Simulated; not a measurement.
Results of a calculation; reference values are marked as such.
Question: The dubnium ion Db12+ is in [Hg] 5f11 6p2. Level of theory: scalar-relativistic Kohn-Sham, r2SCAN, spin-polarised, spherical densities, finite nucleus; meta-GGA in the generalised Kohn-Sham scheme; Fermi nuclear charge, rms radius of each element as measured or else 0.836 A^(1/3) + 0.57 fm (a radial shooting solver on a logarithmic mesh with Libxc functionals). Open shells are filled with parallel spins first. One electron is removed from 6p, 5f, 5d, 6s in turn, with full relaxation. Which removal costs least, and what does each cost?

Answer: 6p 225.02 eV; 5f 231.26 eV; 6s 279.15 eV; 5d 399.78 eV. The 6p electron leaves first.

Cost: 5 timed runs behind this needed 0.25 to 0.26 s of wall time each (median 0.26 s), on one thread (processor not recorded).
